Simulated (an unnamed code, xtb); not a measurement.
One start relaxed at several levels (xtb for GFN2-xTB, else the unnamed code in def2-TZVP; correlated levels with the program's default frozen cores; the unnamed code runs unrestricted): BHCl, start shape: bent 150.

```xyz
3

B     -0.0920    -0.0019    -0.3321
H     -0.0587     1.0064    -0.8750
Cl     0.1507    -1.0044     1.2071
```
Charge 0, spin multiplicity 2.

Bonds are judged by distance (1.2 times the sum of covalent radii, 1.32 for bridging hydrogen, 1.5 where pieces are held stiffly; atoms across a flat four-ring of two O, N, S or halogen bridges, and doubly bridged s-block atoms, are not joined).

The multiplicity alone is fixed; the levels may sit in different spatial states.

```json
[
 {"level": "GFN2-xTB", "first stationary point": "minimum", "lowering from it (kcal/mol)": "0.0", "final structure": "same bonds, bent, 122°", "point group": "Cs", "B–Cl bonds (Å)": "1.661", "B–H bonds (Å)": "1.170", "lowest mode (cm⁻¹)": "798", "rough cost (core-s, shared machine)": "-"},
 {"level": "HF", "first stationary point": "minimum", "lowering from it (kcal/mol)": "0.0", "final structure": "same bonds, bent, 123°", "point group": "Cs", "B–Cl bonds (Å)": "1.729", "B–H bonds (Å)": "1.183", "lowest mode (cm⁻¹)": "862", "rough cost (core-s, shared machine)": "10"},
 {"level": "MP2", "first stationary point": "minimum", "lowering from it (kcal/mol)": "0.0", "final structure": "same bonds, bent, 123°", "point group": "Cs", "B–Cl bonds (Å)": "1.715", "B–H bonds (Å)": "1.189", "lowest mode (cm⁻¹)": "861", "rough cost (core-s, shared machine)": "30"},
 {"level": "CCSD(T)", "first stationary point": "minimum", "lowering from it (kcal/mol)": "0.0", "final structure": "same bonds, bent, 123°", "point group": "Cs", "B–Cl bonds (Å)": "___", "B–H bonds (Å)": "___", "lowest mode (cm⁻¹)": "___", "rough cost (core-s, shared machine)": "300"}
]
```

Problem. Estimate the withheld CCSD(T) entries.

Solution. 
- CCSD(T), B–Cl bonds (Å): 1.720
- CCSD(T), B–H bonds (Å): 1.193
- CCSD(T), lowest mode (cm⁻¹): 849

GFN2-xTB: This xTB method has no spin polarisation; the multiplicity only sets the occupations.
HF: At the end point <S²> = 0.75.
MP2: At the end point <S²> of the reference = 0.76.
CCSD(T): At the end point <S²> of the reference = 0.75.
